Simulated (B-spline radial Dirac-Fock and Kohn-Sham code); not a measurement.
In⁷⁺: photoemission with 1190 eV photons

System: In⁷⁺, configuration [Kr] 4d6.

Input file task.json (cfg lists n, l and occupation; rrms is the nuclear radius in fm):

```json
{"items": [{
  "Z": 49,
  "q": 7,
  "cfg": [[1, 0, 2], [2, 0, 2], [2, 1, 6], [3, 0, 2], [3, 1, 6], [3, 2, 10], [4, 0, 2], [4, 1, 6], [4, 2, 6]],
  "A": 115,
  "rrms": 4.6156,
  "do": ["binding", "quiet", "photo"],
  "hv": [60, 61.9, 74.2, 151.0, 400, 689.0, 800, 1140.0, 1190.0, 2984.4, 5414.7, 6000, 21900.0, 30000, 42200.0, 200000]
}]}
```

Command: `python xray_run.py task.json out`

Calculated with a B-spline atomic structure program, using a relativistic central-field model (Hartree-Slater potential of the initial state, Latter tail, multipole expansion of the photon field, Dirac-Fock thresholds). The asymmetry parameter β is from the dipole term alone. Kinetic energies are from the vacuum level. Open shells are spread statistically over j, without multiplet splitting.

```
subshell  electrons  binding (eV)  kinetic (eV)  σ (kb)     β
      3s          2         960.2         229.8    62.7  1.99
   3p1/2          2         836.9         353.1    86.9  1.43
   3p3/2          4         798.4         391.6     182  1.46
   3d3/2          4         581.9         608.1     234  1.17
   3d5/2          6         574.3         615.7       ?     ?
      4s          2         251.6         938.4    16.3  1.99
   4p1/2          2         207.5         982.5    18.5  1.69
   4p3/2          4         200.2         989.8    37.4  1.70
   4d3/2        2.4         133.0        1057.0    17.6  1.34
   4d5/2        3.6         131.9        1058.1    25.7  1.32
```

Q: What are σ and β for 3d5/2?

A: σ = 340 kb, the largest of all subshells and 33 % of the total, and β = 1.17.
